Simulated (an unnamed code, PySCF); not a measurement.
C4H9BrGe (SMILES C=[CH][Ge]([CH3])([CH3])[Br]), singlet, at a GFN2-xTB geometry. Base run: CASSCF(4,3)/STO-3G (PySCF).

The PySCF input:
```python
from pyscf import gto, scf, mcscf
import numpy

mol = gto.M(
    atom='''
C     2.663426   -0.397850   -0.640461
C     1.552828   -0.430695   -1.355288
Ge   -0.264992   -0.105165   -0.651412
C    -1.119871    1.518318   -1.428350
C    -1.444588   -1.706183   -0.775686
Br   -0.012988    0.326582    1.607024
H     2.652815   -0.182583    0.417788
H     3.634451   -0.583601   -1.075058
H     1.599482   -0.649698   -2.414061
H    -2.089196    1.692656   -0.967411
H    -1.264011    1.391357   -2.497079
H    -0.498844    2.395635   -1.265665
H    -2.410738   -1.500310   -0.321130
H    -1.603069   -1.975551   -1.815590
H    -0.997341   -2.554523   -0.263714
''',
    basis='sto-3g',
    charge=0,
    spin=0,
    verbose=4,
)

mf = scf.RHF(mol)
mf.kernel()
mc = mcscf.CASSCF(mf, 3, 4)
mc.fix_spin_(ss=0.0)
mc.kernel()
occ = numpy.linalg.eigvalsh(mc.fcisolver.make_rdm1(mc.ci, mc.ncas, mc.nelecas))[::-1]
ss = mc.fcisolver.spin_square(mc.ci, mc.ncas, mc.nelecas)[0]
print('natural occupations', occ.round(4), ' <S^2>', round(ss, 4))
```

Programs used: unnamed code, PySCF; a row that names a program was run with it.

Variants of this job, named by their change:

```csv
change,ΔE vs base (kcal/mol),natural occupations,<S^2> of the state
base,0.000,2.00 1.89 0.11,0.00
orbitals = fixed (CASCI),26.51,2.00 2.00 0.00,0.00
solver = newton,-0.340,2.00 1.89 0.12,0.00
"active space = 2 electrons, 4 orbitals",17.84,1.98 0.02 0.00 0.00,0.00
state_average = 2 states,2.56,-,-
"code = unnamed; correction = SC-NEVPT2, all electrons",-145.8,-,-
fix_spin_ = off,0.000,2.00 1.89 0.11,0.00
"active space = 6 electrons, 6 orbitals",-27.76,1.98 1.98 1.89 0.10 0.02 0.02,0.00
code = unnamed,-0.324,-,-
start = MP2 natural orbitals,-0.341,2.00 1.89 0.12,0.00
correction = SC-NEVPT2,-145.4,2.00 1.89 0.11,0.00
```

Active orbitals are taken around the Fermi level unless the row says otherwise; CASSCF can end in different local minima, and two programs can end on different orbitals. State-averaged rows give the lowest state.
